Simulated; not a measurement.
Cost against result

Saddle point of CH6Cl2Si, closed shell (SiH₂Cl₂ ([Cl][SiH2][Cl]) + CH₄ → CH₅ClSi ([CH3][SiH2][Cl]) + HCl; bonds formed: Si1–C7, Cl2–H6; bonds broken: Si1–Cl2, H6–C7), PBE0-D4/def2-TZVP structure:

```csv
atom,x (Å),y (Å),z (Å)
Si1,-0.3478,-0.8017,-0.5298
Cl2,0.9191,-1.7169,1.3887
H3,0.7224,-1.4063,-1.3251
H4,-1.4989,-1.4103,0.1396
Cl5,-1.3602,0.2397,-2.0623
H6,0.5524,-0.0866,0.8373
C7,0.2350,1.0209,0.3593
H8,0.8132,1.3412,1.2385
H9,-0.7747,1.4087,0.4754
H10,0.7395,1.4114,-0.5217
```

Barriers are electronic and count from the start structure reached by relaxing down the imaginary mode.

Basis: as named in each row; cores frozen in the correlated methods. B3LYP uses VWN-RPA correlation. Extrapolation: Hartree–Fock as exp(−7.88 √X), correlation as X^−2.97.

Times are rough, for one single point on 4 threads of a shared host (Arm Neoverse V1).

The estimate by CCSD(T) at an estimated basis limit (MP2 extrapolated from triple and quadruple zeta, plus CCSD(T) − MP2 in triple zeta) is 2.708 eV.

| method | basis | time (s) | barrier (eV) | method less estimate |
| --- | --- | --- | --- | --- |
| HF | STO-3G | under 1 | 4.884 | 2.176 |
| PBE-D4 | STO-3G | under 1 | 3.192 | 0.484 |
| SPW92 | def2-SVP | under 1 | 1.951 | -0.757 |
| B3LYP-D4 | 6-31G | under 1 | 2.514 | -0.194 |
| PBE-D4 | def2-SVP | under 1 | 2.335 | -0.374 |
| PBE0-D4 | def2-SVP | 1 | 2.507 | -0.201 |
| SPW92 | def2-TZVPP | 1 | 1.896 | -0.812 |
| PBE-D4 | def2-TZVPP | 2 | 2.301 | -0.408 |
| BLYP-D4 | def2-TZVPP | 2 | 2.561 | -0.148 |
| CCSD(T) | def2-SVP | 3 | 3.084 | 0.375 |
| B3LYP-D4 | def2-TZVPP | 3 | 2.681 | -0.027 |
| BHLYP-D4 | def2-TZVPP | 3 | 2.892 | 0.184 |
| CAM-B3LYP-D4 | def2-TZVPP | 3 | 2.742 | 0.033 |
| PBE0-D4 | def2-TZVPP | 3 | 2.469 | -0.239 |
| r2SCAN-D4 | def2-TZVPP | 4 | 2.472 | -0.236 |
| wB97M-V | def2-SVP | 5 | 2.679 | -0.029 |
| RPA on PBE | def2-TZVPP | 5 | 2.806 | 0.098 |
| r2SCAN0-D4 | def2-TZVPP | 6 | 2.573 | -0.135 |
| B2PLYP | def2-TZVPP | 6 | 2.779 | 0.071 |
| PBE-QIDH | def2-TZVPP | 6 | 2.631 | -0.077 |
| wB97X-V | def2-TZVPP | 8 | 2.709 | 0.001 |
| wB97M-V | def2-TZVPP | 9 | 2.640 | -0.069 |
| B97M-V | def2-TZVPP | 10 | 2.712 | 0.003 |
| MP2 | def2-QZVPP | 20 | 2.657 | -0.051 |
| CCSD(T) | def2-TZVPP | 110 | 2.771 | 0.063 |

All methods are single points on the PBE0-D4 structures.

No T1 diagnostic of these runs exceeds 0.010.

Labels in which every atom is bracketed show which atoms are joined, not bond orders.
